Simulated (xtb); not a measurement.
C5H14O2Si (SMILES CCO[SiH](C)OCC), singlet, geometry from GFN2-xTB; GFN2-xTB with ALPB(water) run with xtb.

This input is right and runs as meant.

Input for xtb:
```
$ xtb mol.xyz --gfn 2 --chrg 0 --uhf 0 --alpb water --json

# file mol.xyz
22

Si     0.06040446    -1.08594883     0.38606656
C     -0.64661609    -2.37946835    -0.80038166
O     -1.00725902     0.02071514     0.92308330
C     -1.84190591     0.89365459     0.20669717
C     -2.49410824     1.87533876     1.16934257
O      1.27231125    -0.44787467    -0.49246647
C      2.07923318     0.65568265    -0.17519698
C      2.59971576     1.29363643    -1.45504093
H      0.46998101    -1.57966187     1.69511181
H     -0.90975952    -1.95168858    -1.76405433
H     -1.54172500    -2.82251161    -0.37599970
H      0.06182869    -3.17971676    -0.98123172
H     -1.25737982     1.43578200    -0.54742763
H     -2.61076608     0.31085247    -0.31551604
H     -3.07225218     1.33297061     1.91251508
H     -3.15104801     2.54962564     0.62632650
H     -1.73192187     2.45576867     1.68289606
H      1.50612180     1.38509934     0.40935889
H      2.91641887     0.31085366     0.44385534
H      1.76898744     1.64375273    -2.06274217
H      3.24548671     2.13448130    -1.21660037
H      3.16203580     0.56188788    -2.02887932
```

It converges to -27.79912 Eh.

Edit:
```diff
-$ xtb mol.xyz --gfn 2 --chrg 0 --uhf 0 --alpb water --json
+$ xtb mol.xyz --gfn 2 --chrg 0 --uhf 0 --alpb water --gnf2 --json
```

Question: What does the program do after this edit?

Answer: An option is misspelt. The program ignores the option; the run is otherwise unchanged.

Edit:
```diff
-$ xtb mol.xyz --gfn 2 --chrg 0 --uhf 0 --alpb water --json
+$ xtb mol.xyz --gfn 3 --chrg 0 --uhf 0 --alpb water --json
```

Question: Predict the outcome of the edited job.

Answer: --gfn 3 names no method. The program accepts it and gives the same energy as the correct input, -27.79912 Eh, so here the slip does no harm.

Edit:
```diff
-$ xtb mol.xyz --gfn 2 --chrg 0 --uhf 0 --alpb water --json
+$ xtb mol.xyz --gfn 2 --chrg 0 --uhf 1 --alpb water --json
```

Question: What does the program do after this edit?

Answer: --uhf was given the multiplicity, not the number of unpaired electrons. The program accepts it and gives the same energy as the correct input, -27.79912 Eh, so here the slip does no harm.

Edit:
```diff
-O     -1.00725902     0.02071514     0.92308330
+O    -1,00725902    0.02071514    0.92308330
```

Question: What does the program do after this edit?

Answer: A coordinate of atom 3 has a decimal comma. The program accepts it but misreads the coordinate, so it runs a slightly different geometry. The energy happens to round to the same -27.79912 Eh, but the gap is 7.209 eV instead of 7.202 eV and the x component of the dipole is -0.217 D instead of -0.168 D.
